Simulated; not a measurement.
The numbers below are computed, except where a source is named.
Kinetic energies: the exact non-interacting value of the Kohn-Sham orbitals and orbital-free approximations, in hartree. Species: Og [Rn] 5f14 6d10 7s2 7p6; Cr+ [Ar] 3d5. Code: a radial shooting solver on a logarithmic mesh with Libxc functionals. Model: non-relativistic Kohn-Sham, PBE, spin-polarised, spherical densities, point nucleus. Every spin shell is full or empty, so the densities are truly spherical. Functionals are evaluated on that one density, not self-consistently.

| functional | Og | Cr+ |
|---|---|---|
| exact | 46322.7 | 1043.10 |
| Thomas-Fermi | 44434 | 973.16 |
| TF + vW/9 | 46032 | 1035.1 |
| LC94 | 46336 | 1042.9 |
| Perdew 92 | 46035 | 1035.2 |
| Thakkar | 45910 | 1039.1 |
| Pearson | 45979 | 1028.9 |
| LKT | 52693 | 1312.9 |
| PG1 | 51268 | 1258.5 |
| DePristo-Kress | 46223 | 1042.2 |

Of two timed runs behind this, the shorter needed 0.15 s of wall time and the longer 0.35 s, on one thread (processor not recorded).
